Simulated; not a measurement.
Reactions of `[CH3][GaH][CH2]S`.

Calculated with an electronic-structure code (gas phase, PBE0-D4/def2-TZVP geometries, no zero-point term in ΔE). CCSD(T)/CBS adds triple-zeta CCSD(T) − MP2 to the extrapolated MP2 energy (def2 sets, frozen cores). This one scheme is used for every species. def2 core potentials past Kr. For Ga, Sn outer-core shells are correlated without core-valence functions, which leaves a few kJ/mol of doubt a bond. Scalar relativity is left out up to krypton. One conformer a species, not always the lowest. Close contacts that the SMILES don't draw, and that count in the energies: S···Ga 2.67 Å in `[CH3][GaH][CH2]S`; Ga···S 2.62 Å in `S[CH2][GaH2]`.

```json
{"reaction": "`[CH3][GaH][CH2]S` + `CS[SiH2]O` → `CO[SiH2]SC` + `S[CH2][GaH2]`", "CCSD(T)/CBS(def2) (eV)": "?"}
{"reaction": "`[CH3][GaH][CH2]S` + `NCF` → `[CH3][GaH][NH]CF` + CH₃SH", "CCSD(T)/CBS(def2) (eV)": "-0.55"}
{"reaction": "`[CH3][GaH][CH2]S` + `BC` → `C[BH][GaH][CH3]` + CH₃SH", "CCSD(T)/CBS(def2) (eV)": "0.20"}
{"reaction": "`[CH3][GaH][CH2]S` + `FB1CC1` → `[CH3][GaH][B]1CC1` + `FCS`", "CCSD(T)/CBS(def2) (eV)": "?"}
{"reaction": "`[CH3][GaH][CH2]S` + `[SiH3]S` → `[SiH3]SCS` + `[CH3][GaH2]`", "CCSD(T)/CBS(def2) (eV)": "0.59"}
{"reaction": "`[CH3][GaH][CH2]S` + `CC(C)CCl` → `[CH3][GaH][Cl]` + `CC(C)CCS`", "CCSD(T)/CBS(def2) (eV)": "-1.58"}
{"reaction": "`[CH3][GaH][CH2]S` + `CB[SiH3]` → `C[BH][GaH][CH3]` + `[SiH3]CS`", "CCSD(T)/CBS(def2) (eV)": "0.07"}
{"reaction": "`[CH3][GaH][CH2]S` + `[OH][SnH3]` → `SC[O][SnH3]` + `[CH3][GaH2]`", "CCSD(T)/CBS(def2) (eV)": "?"}
{"reaction": "`[CH3][GaH][CH2]S` + `CCNC` → `CC[N](C)[GaH][CH3]` + CH₃SH", "CCSD(T)/CBS(def2) (eV)": "-0.57"}
{"reaction": "`[CH3][GaH][CH2]S` + `NBO` → `CNBO` + `S[CH2][GaH2]`", "CCSD(T)/CBS(def2) (eV)": "0.74"}
```

Fill in the missing values. (Best estimate.)

The program gave: `[CH3][GaH][CH2]S` + `CS[SiH2]O` → `CO[SiH2]SC` + `S[CH2][GaH2]`: +0.94 eV; `[CH3][GaH][CH2]S` + `FB1CC1` → `[CH3][GaH][B]1CC1` + `FCS`: +1.99 eV; `[CH3][GaH][CH2]S` + `[OH][SnH3]` → `SC[O][SnH3]` + `[CH3][GaH2]`: +0.78 eV.

Largest T1 diagnostic: 0.014, for `SC[O][SnH3]`.

Wall-clock times of runs on species here (6 to 18 atoms): PBE0-D4/def2-TZVP relaxation (26 runs), 2.7 to 70 s each on 2 to 4 threads, plus one NVIDIA H100 GPU for 3 of the runs; PBE0-D4/def2-TZVP vibrational analysis (21 runs), 7.5 s to 5 min each on 2 to 4 threads, plus one NVIDIA H100 GPU for one of the runs. They ran on various AMD EPYC, Arm Neoverse and Intel Xeon processors (where recorded). Some hosts and some GPUs were shared with other jobs. The program was a development build.
